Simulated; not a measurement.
Reactions of FH3O2SeSi, SMILES `O[Si](O)(F)[SeH]`.

Program: an electronic-structure code. Geometries: PBE0-D4/def2-TZVP. ΔE: electronic, gas phase. CCSD(T)/CBS adds triple-zeta CCSD(T) − MP2 to the extrapolated MP2 energy (def2 sets, frozen cores). This one scheme is used for every species. DFT in def2-TZVPP. Elements past krypton have def2 core potentials. For Ge, Se, Zr outer-core shells are correlated without core-valence functions, which leaves a few kJ/mol of doubt a bond. Scalar relativity is left out up to krypton. Each species was taken in one conformer, which may not be the lowest. Close contacts that the SMILES don't draw, and that count in the energies: Se···Al 2.74 Å in `[OH][Al]([F])[CH2][SeH]`.

```csv
reaction,CCSD/CBS(def2) (kJ/mol),PBE0-D4 (kJ/mol)
`O[Si](O)(F)[SeH]` + `[CH3][Al]([OH])[F]` → `[CH3][Al]([OH])[SeH]` + `O[Si](O)(F)F`,-30,-26
`O[Si](O)(F)[SeH]` + `[F][Zr]([F])([F])[F]` → `[F][Zr]([F])([F])[SeH]` + `O[Si](O)(F)F`,-20,-8
`O[Si](O)(F)[SeH]` + `N=C(O)[SiH3]` → `N=C(O)[SiH2][SeH]` + `O[SiH](O)F`,8,11
`O[Si](O)(F)[SeH]` + `BN` → `NB[SeH]` + `O[SiH](O)F`,-4,-2
`O[Si](O)(F)[SeH]` + `CB(C)O` → `O[Si](O)(O)F` + `CB(C)[SeH]`,-6,3
`O[Si](O)(F)[SeH]` + `FC1CC1` → `O[SiH](F)[SeH]` + `OC1(F)CC1`,162,150
`O[Si](O)(F)[SeH]` + `C[CH2][Al]([OH])[F]` → `C[Si](O)(O)F` + `[OH][Al]([F])[CH2][SeH]`,31,31
`O[Si](O)(F)[SeH]` + `F[SiH2]NC[SiH3]` → `O[Si](O)(F)N[SiH2]F` + `[SiH3]C[SeH]`,-75,-62
`O[Si](O)(F)[SeH]` + `N=[C]1[CH2][GeH2]1` → `O[SiH](F)[SeH]` + `N=[C]1[CH2][GeH]1[OH]`,95,90
```

Give the CCSD(T)/CBS values in the same order. (Best estimate.)

Computed: -28, -18, 9, -4, -5, 160, 29, -74, 92 kJ/mol.

Largest T1 diagnostic: 0.018, for `[F][Zr]([F])([F])[F]`.

Wall times of runs on species here (5 to 13 atoms): PBE0-D4/def2-TZVPP single point (25 runs), 0.65 to 12 s each on 2 to 4 threads, plus one NVIDIA H100 GPU for one of the runs; PBE0-D4/def2-TZVP vibrational analysis (20 runs), 9 s to 3.3 min each on 2 to 4 threads, plus one NVIDIA H100 GPU for one of the runs. They ran on various AMD EPYC, Arm Neoverse and Intel Xeon processors (where recorded). Some hosts and some GPUs were shared, so the times are rough. The program was a development build.
